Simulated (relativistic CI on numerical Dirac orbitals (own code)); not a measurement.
Sensitivity of the levels of Hs²²⁺ to α and to the nuclear radius

Method of calculation: Dirac-Coulomb-Breit CI, separate exchange-only KLI orbitals for each configuration, derivatives by finite differences, unscaled Slater integrals, QED left out (own radial code, finite nucleus).

CI space (outside the closed core [Xe] 4f14 5d10 6s2): 5f⁶, 5f⁵7s, 5f⁴7s². The list is cut by size and lacks configurations that can hold low levels.

With x = (α/α₀)² − 1 an excitation energy changes as ω = ω₀ + qx; K = 2q/ω₀ is the relative enhancement. Terms are leading LS components, so labels can repeat. The field-shift factor is F = δν/δ⟨r²⟩ for the transition from the lowest level.

Lowest level 5f⁶ ⁵D0.

| Level | ω₀ (cm⁻¹) | q (cm⁻¹) | K | F (GHz/fm²) |
| --- | --- | --- | --- | --- |
| 5f⁶ ⁵D1 | 28022.7 | 36590 | 2.61 | 26.8 |
| 5f⁶ ⁷F2 | 46202.6 | 52270 | 2.26 | 39.1 |
| 5f⁶ ⁷F3 | 57065.0 | 55860 | 1.96 | 42.8 |
| 5f⁶ ³H6 | 58606.7 | 35650 | 1.22 | 30.4 |
| 5f⁶ ⁷F4 | 64557.7 | 57320 | 1.78 | 44.7 |
| 5f⁶ ⁷F5 | 68005.8 | 54250 | 1.6 | 43.3 |
| 5f⁶ ⁷F0 | 68191.4 | 69080 | 2.03 | 52.6 |
| 5f⁶ ³F2 | 83263.6 | 52680 | 1.27 | 44.2 |
| 5f⁶ ⁷F6 | 83537.0 | 71510 | 1.71 | 56.3 |
| 5f⁶ ⁷F1 | 87422.9 | 77120 | 1.76 | 60.2 |
| 5f⁶ ³G3 | 88477.5 | 59260 | 1.34 | 49.1 |
| 5f⁶ ⁷F4 | 94503.1 | 63280 | 1.34 | 52.5 |
| 5f⁶ ⁷F5 | 96022.2 | 68100 | 1.42 | 55.7 |
| 5f⁶ ⁵L7 | 96777.4 | 67970 | 1.4 | 55.9 |
| 5f⁶ ⁵D2 | 100780.8 | 76020 | 1.51 | 61.3 |
| 5f⁶ ³H5 | 105579.7 | 63520 | 1.2 | 54.1 |
| 5f⁶ ³M10 | 107047.5 | 67420 | 1.26 | 57.1 |
| 5f⁶ ⁵G3 | 107386.9 | 72360 | 1.35 | 59.9 |
| 5f⁶ ⁵L8 | 107578.6 | 71130 | 1.32 | 59.3 |
| 5f⁶ ⁵H4 | 108514.9 | 71850 | 1.32 | 59.8 |
| 5f⁶ ⁵L6 | 110144.2 | 82860 | 1.5 | 66.9 |
| 5f⁶ ⁵G2 | 110631.6 | 69890 | 1.26 | 58.7 |
| 5f⁶ ⁵L9 | 114301.5 | 73750 | 1.29 | 61.9 |

At this charge energies of transitions that change n are usually good to better than 1 %, and those within a shell (Δn = 0) to a few per cent. Terms inside the open d or f shell come out 10 to 20 % too wide with unscaled integrals.
